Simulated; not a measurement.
Ionisation of the plutonium ion Pu3+, [Rn] 5f5, to [Rn] 5f4 as the strength of local exchange is varied. Method: Dirac Kohn-Sham, Slater X-alpha exchange (alpha = 2/3 is LDA exchange), no correlation, spin-unpolarised, spherical densities, finite nucleus; open shells are shared between the two j in proportion to 2j + 1; Fermi nuclear charge, rms radius 5.8948 fm; computed with a radial shooting solver on a logarithmic mesh with Libxc functionals.

alpha = 0.6: E(Pu3+) (hartree) -29596.3870; exchange (hartree) -424.5375; IE (eV) 32.306; -e of the level emptied (eV) 24.797 (5f7/2); <r> of it (bohr) 1.344
alpha = 0.667: E(Pu3+) (hartree) -29643.8324; exchange (hartree) -472.7141; IE (eV) 33.920; -e of the level emptied (eV) 26.261 (5f7/2); <r> of it (bohr) 1.321
alpha = 0.725: E(Pu3+) (hartree) -29684.9669; exchange (hartree) -514.5433; IE (eV) 35.354; -e of the level emptied (eV) 27.568 (5f7/2); <r> of it (bohr) 1.302
alpha = 0.747: E(Pu3+) (hartree) -29700.5848; exchange (hartree) -530.4397; IE (eV) 35.907; -e of the level emptied (eV) 28.073 (5f7/2); <r> of it (bohr) 1.295
alpha = 0.765: E(Pu3+) (hartree) -29713.3692; exchange (hartree) -543.4581; IE (eV) 36.362; -e of the level emptied (eV) 28.490 (5f7/2); <r> of it (bohr) 1.289
alpha = 0.829: E(Pu3+) (hartree) -29758.8702; exchange (hartree) -589.8357; IE (eV) 38.007; -e of the level emptied (eV) 30.000 (5f7/2); <r> of it (bohr) 1.270
alpha = 0.95: E(Pu3+) (hartree) -29845.0877; exchange (hartree) -677.9007; IE (eV) 41.222; -e of the level emptied (eV) 32.970 (5f7/2); <r> of it (bohr) 1.237

NIST Atomic Spectra Database: 35.0 +/- 0.4 eV (semi-empirical). The Delta-SCF value meets it near alpha = 0.71. Spin polarisation and multiplet splitting are left out, so open shells lie too high by an amount that depends on their filling. Sharing an open shell by 2j + 1 raises it above the true ground level by a part of the spin-orbit splitting, which enters the differences from NIST.

Beside tabulated values, note that spin-unpolarised runs miss the spin-polarisation part of the exchange energy of open shells.

Cost: 14 timed runs behind this needed 0.19 to 0.2 s of wall time each (median 0.2 s), on one thread (processor not recorded).
